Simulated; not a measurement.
Reactions of CH8N2OSi, SMILES `CN[SiH](N)O`.

Program: an electronic-structure code. Geometries: PBE0-D4/def2-TZVP. ΔE: electronic, gas phase. CCSD(T)/CBS is the MP2 limit (def2-TZVPP, def2-QZVPP) plus CCSD(T) − MP2 in def2-TZVPP, frozen cores. This one scheme is used for every species. DFT in def2-TZVPP. Triplets are unrestricted, without spin–orbit coupling. For Br outer-core shells are correlated without core-valence functions, which leaves a few kJ/mol of doubt a bond. Scalar relativity is left out up to krypton. Each species was taken in one conformer, which may not be the lowest.

| reaction | B2PLYP (kcal/mol) | MP2/CBS(def2) (kcal/mol) | r2SCAN-D4 (kcal/mol) |
| --- | --- | --- | --- |
| `CN[SiH](N)O` + H–F → `CN[SiH](N)F` + H₂O | -12.6 | -11.6 | -12.3 |
| `CN[SiH](N)O` → `NC(N)(O)[SiH3]` | 84.9 | 87.9 | 82.2 |
| `CN[SiH](N)O` → `CO[SiH](N)N` | 3.1 | 4.2 | 3.2 |
| `CN[SiH](N)O` + `N[SiH](O)Cl` → `N[Si@H](Cl)O[Si@@H](N)O` + CH₃NH₂ | -15.1 | -14.9 | -15.0 |
| `CN[SiH](N)O` + `[Cl][Al]([Br])[Br]` → `CN[SiH](O)Br` + `[NH2][Al]([Cl])[Br]` | 4.8 | 4.9 | 4.6 |
| `CN[SiH](N)O` → `[CH2]` (triplet) + `N[SiH](N)O` | 92.0 | 96.3 | 88.8 |
| `CN[SiH](N)O` + CH₃SH → `CS[SiH](N)O` + CH₃NH₂ | 2.0 | 0.7 | 0.8 |
| `CN[SiH](N)O` + H₂ → `CN[SiH2]O` + NH₃ | 11.4 | 14.0 | 13.5 |
| `CN[SiH](N)O` + `COCN` → `CO[SiH](N)O` + `CNCN` | -10.3 | -10.8 | -9.7 |
| `CN[SiH](N)O` + `N[Si](N)(Cl)Cl` → `N[SiH](O)[Si](N)(Cl)Cl` + `CNN` | 75.1 | 79.3 | 73.8 |

(1) Give the CCSD(T)/CBS values in the same order. (An estimate is asked.)

Largest T1 diagnostic: 0.012, for `NC(N)(O)[SiH3]`.

Answers

(1) The calculation gave: -12.0, 84.6, 3.6, -15.3, 5.1, 93.9, 1.3, 12.6, -10.6, 75.7 kcal/mol.

Wall-clock times of runs on species here (2 to 14 atoms): PBE0-D4/def2-TZVPP single point (25 runs), 0.05 to 15 s each on 2 to 4 threads, plus one NVIDIA H100 GPU for 3 of the runs; PBE0-D4/def2-TZVP vibrational analysis (17 runs), 0.15 s to 5 min each on 2 to 4 threads. They ran on various AMD EPYC, Arm Neoverse and Intel Xeon processors (where recorded). Some hosts and some GPUs were shared, so the times are rough. The program was a development build.
